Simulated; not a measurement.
An input meant for SnMeF3 (CH₃F₃Sn) (charge 0, triplet; atoms displaced at random, 0.08 Å in each coordinate).

```yaml
crystal:
  periodic: [false, false, false]
  atoms:
    - {symbol: Sn, position_ang: [-0.145372, 0.009444, -0.920221]}
    - {symbol: C, position_ang: [0.065528, 0.033826, 1.139438]}
    - {symbol: H, position_ang: [-1.021135, 0.098504, 1.575117]}
    - {symbol: H, position_ang: [0.595691, 0.753374, 1.608401]}
    - {symbol: H, position_ang: [1.734627, 0.116097, -1.646197]}
    - {symbol: F, position_ang: [1.734627, 0.066097, -1.696197]}
    - {symbol: F, position_ang: [-0.850152, 1.451274, -1.591059]}
    - {symbol: F, position_ang: [-0.907920, -1.557580, -1.618753]}
basis:
  gaussian: {orbitals: def2-mTZVP, nuclear_model: gaussian}
magnetization: {spin_polarized: true, initial_magnetization: 2}
hamiltonian: {xc: {name: wB97M-V}}
scf: {omitted_lower_state_checks: [starts]}
output: {forces: true}
```

```sh
$ dft run in.yaml --threads 4 --pin off --events-out ev --progress --plain --max-ram 3916MiB
```

It prints (some lines left out):

```
Functional definition: wB97M-V
1152 factors; integrals over basis functions are off by at most 1.1e-3 eV
276 factors; integrals over basis functions are off by at most 6.6e-6 eV
mean field evaluation 1: about -13803.2121 eV, gradient 8.9e1 eV
mean field evaluation 2: about -13803.5078 eV, gradient 8.7e1 eV
mean field evaluation 4: about -13820.2705 eV, gradient 3.8e0 eV
mean field evaluation 8: about -13820.3882 eV, gradient 3.4e-1 eV
mean field evaluation 16: about -13820.3921 eV, gradient 4.1e-3 eV
mean field -13820.39210194 eV, -507.8900419481 hartree, gradient 5.9e-5 eV, S^2 2.007762; 0 other end points of the search recorded, 0 dependent functions left out
reference -13820.39215971 eV, -507.8900440712 hartree; 30, 28 occupied and 91, 93 virtual orbitals, 1152 factors
Total energy: -13820.39215971 eV, -507.8900440712 hartree
Atom 0 at    -0.145372     0.009444    -0.920221 Å, force     0.643515    -5.486108     3.901643 eV/Å
Atom 1 at     0.065528     0.033826     1.139438 Å, force    -5.071066    -0.909273     0.662174 eV/Å
Atom 2 at    -1.021135     0.098504     1.575117 Å, force     1.907522    -0.709753    -0.271312 eV/Å
Atom 3 at     0.595691     0.753374     1.608401 Å, force     2.350333     1.969892     1.557928 eV/Å
Atom 4 at     1.734627     0.116097    -1.646197 Å, force     1.015435 16519.092295 16518.223526 eV/Å
Atom 5 at     1.734627     0.066097    -1.696197 Å, force     4.820217 -16518.814444 -16520.569848 eV/Å
Atom 6 at    -0.850152     1.451274    -1.591059 Å, force    -3.970988     6.901468    -2.840251 eV/Å
Atom 7 at    -0.907920    -1.557580    -1.618753 Å, force    -1.694969    -2.044077    -0.663859 eV/Å
Dipole moment:     0.478418     0.306133     0.393542 e Å
Checks for a lower state left out: starts
```

In this input one atom was put on top of another. Self-consistency was reached. The result belongs to that input, not to the species as meant.

In the def2 sets Sn takes a core potential; there is no spin–orbit coupling.

Cost: the run behind this (8 atoms in its input) took 11 s of wall time on 4 threads of Arm Neoverse V2. The host was shared, so the time is rough. The program was a development build.
